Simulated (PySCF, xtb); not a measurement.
In(Cl)(OH)2(OH2) (ClH4InO3), SMILES O.[OH][In]([OH])[Cl] (of its parts, which are bonded in the computed structure), neutral, multiplicity 1.

GFN2-xTB run with xtb 6.7.1 at its own geometry gives an orbital gap of 3.69 eV and a dipole moment of 1.37 D.

Coordinates come from a PBE0-D3(BJ)/def2-SVP optimisation. A frequency run showed that this geometry is not a minimum. The structure was generated by enumeration; whether it is a known compound was not checked. The def2 effective core potentials stand for the cores of In; spin–orbit coupling is left out. One conformer was computed; it need not be the lowest.

Q: What does PBE0/def2-TZVP (PySCF) give? (An estimate is asked for; the answer gives what the named calculation found.)

A: gap 6.83 eV (levels -8.59 and -1.76 eV), dipole 1.41 D.
